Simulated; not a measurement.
All-electron atom: the radon ion Rn2+ in [Hg] 6p4.

Method: scalar-relativistic Kohn-Sham, LDA (Slater exchange, Perdew-Wang correlation), spin-polarised, spherical densities, finite nucleus; open shells are filled with parallel spins first (spin-orbit coupling, left out, can overturn this in heavy ions); Fermi nuclear charge, rms radius 5.6915 fm; hard spherical wall at 15 bohr; computed with a radial shooting solver on a logarithmic mesh with Libxc functionals.

Energy parts (eV):
| part | energy |
|---|---|
| total | -640393.14 |
| kinetic | 733586.21 |
| electron-nucleus | -1604788.01 |
| Hartree | 241874.90 |
| exchange-correlation | -11066.23 |

Orbitals (lengths in bohr, moments of r in powers of bohr; <r^-3> diverges for s and p1/2; r(max) is where P^2 peaks):
orbital  occ.  eigenvalue (eV)   <1/r>    r(max)  <r^-3>
1s up       1        -98496.96   109.1  0.009136       -
1s down     1        -98496.90   109.1  0.009136       -
2s up       1        -17955.89   25.68   0.05346       -
2s down     1        -17955.86   25.68   0.05346       -
2p up       3        -15242.42   22.17   0.04491   35820
2p down     3        -15242.38   22.17   0.04491   35820
3s up       1        -4418.700   9.507    0.1509       -
3s down     1        -4418.666   9.507    0.1509       -
3p up       3        -3651.069   8.502    0.1520    8460
3p down     3        -3651.031   8.502    0.1520    8460
3d up       5        -2912.405   7.948    0.1239   994.8
3d down     5        -2912.371   7.948    0.1239   994.8
4s up       1        -1067.782   4.122    0.3376       -
4s down     1        -1067.729   4.122    0.3376       -
4p up       3        -816.2593   3.678    0.3578    2141
4p down     3        -816.2018   3.678    0.3578    2141
4d up       5        -539.2545   3.317    0.3623   225.6
4d down     5        -539.1915   3.317    0.3623   225.6
4f up       7        -237.1147   2.951    0.3203   48.02
4f down     7        -237.0471   2.952    0.3203   48.02
5s up       1        -221.6291   1.795    0.7191       -
5s down     1        -221.4861   1.795    0.7191       -
5p up       3        -147.8541   1.547    0.8000   449.8
5p down     3        -147.6909   1.547    0.8000   450.1
5d up       5         -66.3357   1.223    0.9352   34.75
5d down     5         -66.0217   1.227    0.9345   34.98
6s up       1         -41.3294  0.7169     1.629       -
6s down     1         -40.2122  0.7211     1.620       -
6p up       3         -25.7475  0.5688     1.979   60.28
6p down     1         -24.5241  0.5673     1.974   60.19
7s up       0         -11.9003  0.3114     3.799       -
7s down     0         -11.4739  0.3029     3.865       -
6d up       0         -11.1328  0.3696     2.922   2.874
6d down     0         -10.3476  0.3543     3.008   2.532
5f up       0          -6.5765  0.4210     2.323  0.7571
5f down     0          -5.8315  0.3871     2.545  0.6506

The highest occupied level is 6p down at -24.524 eV. The electron density at the nucleus is 4.076e+06 e/bohr^3 (large components only). Spin moment in Bohr magnetons: 2.

The calculation behind this took 0.32 s of wall time on one thread (processor not recorded).
